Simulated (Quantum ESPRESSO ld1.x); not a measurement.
U, 92 electrons, occupied as [Rn] 5f3 6d1 7s2. Calculated with ld1.x of Quantum ESPRESSO 7.5: scalar-relativistic Kohn-Sham, PW91, spin-unpolarised, spherical densities, point nucleus.

Normalised radial functions P(r) = r R(r), r in bohr:

```
   r/bohr * 5p, o 5d (the largest magnitude, 1.29, reaches the edge; | marks zero, & curves that meet)
 0.002904                             o*
 0.004063                             o*
 0.005686                             o *
 0.007893                             o  *
  0.01104                             o   *
  0.01546                             |o    *
  0.02163                             |o      *
  0.03026                             |  o    *
  0.04235                             |    o*
  0.05879                             *       o
  0.08227                     *       |         o
   0.1151                 *           |       o
   0.1611                          * o|
   0.2254                 o           |            *
   0.3129                o            |              *
   0.4379                       *     |o
   0.6128  *                          |                   o
   0.8575    *                        |                         o
      1.2                  *          |               o
    1.666                           * |     o
    2.331                             *o
    3.262                             &
    4.564                             &
    6.387                             &
    8.866                             &
    12.41                             &
    17.36                             &
```

5p: eigenvalue -207.27 eV, 3 radial nodes at r = 0.0597, 0.171, 0.405 bohr, <r> = 0.751 bohr, 90 % of the charge inside 1.07 bohr. 5d: eigenvalue -99.013 eV, 2 radial nodes at r = 0.156, 0.427 bohr, <r> = 0.883 bohr, 90 % of the charge inside 1.29 bohr.

Timing: the calculation behind this needed 3.3 s on one thread (processor not recorded).
